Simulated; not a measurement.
Bk IV, 94 electrons, occupied as [Rn] 5f8 (the NIST ground configuration). Calculated with a radial shooting solver on a logarithmic mesh with Libxc functionals: Dirac Kohn-Sham, OLYP, spin-unpolarised, spherical densities, finite nucleus; open shells are shared between the two j in proportion to 2j + 1; Fermi nuclear charge, rms radius 5.82 fm (estimated from 0.836 A^(1/3) + 0.57 fm).

Unscreened Slater integrals over Kohn-Sham orbitals (cm^-1). Large and small components are both included.

\begin{tabular}{lr}
integral & value \\ \hline
F0(5f7/2,5f7/2) & 170590 \\
F2(5f7/2,5f7/2) & 84400 \\
F4(5f7/2,5f7/2) & 54957 \\
F6(5f7/2,5f7/2) & 40290 \\
F0(5f7/2,5f5/2) & 172840 \\
F2(5f7/2,5f5/2) & 85567 \\
F4(5f7/2,5f5/2) & 55748 \\
G2(5f7/2,5f5/2) & 85444 \\
G4(5f7/2,5f5/2) & 55683 \\
G6(5f7/2,5f5/2) & 40839 \\
F0(5f7/2,6p3/2) & 133210 \\
F2(5f7/2,6p3/2) & 58028 \\
G2(5f7/2,6p3/2) & 37032 \\
G4(5f7/2,6p3/2) & 27525 \\
F0(5f7/2,6p1/2) & 147890 \\
G4(5f7/2,6p1/2) & 37300 \\
F0(5f5/2,5f5/2) & 175190 \\
F2(5f5/2,5f5/2) & 86845 \\
F4(5f5/2,5f5/2) & 56631 \\
F0(5f5/2,6p3/2) & 134160 \\
F2(5f5/2,6p3/2) & 57496 \\
G2(5f5/2,6p3/2) & 35500 \\
G4(5f5/2,6p3/2) & 26569 \\
F0(5f5/2,6p1/2) & 149200 \\
G2(5f5/2,6p1/2) & 50172 \\
F0(6p3/2,6p3/2) & 117300 \\
F2(6p3/2,6p3/2) & 64355 \\
F0(6p3/2,6p1/2) & 125250 \\
G2(6p3/2,6p1/2) & 63714 \\
F0(6p1/2,6p1/2) & 135960 \\
\end{tabular}

Cost: the run behind this took 0.21 s (wall time) on one thread (processor not recorded).
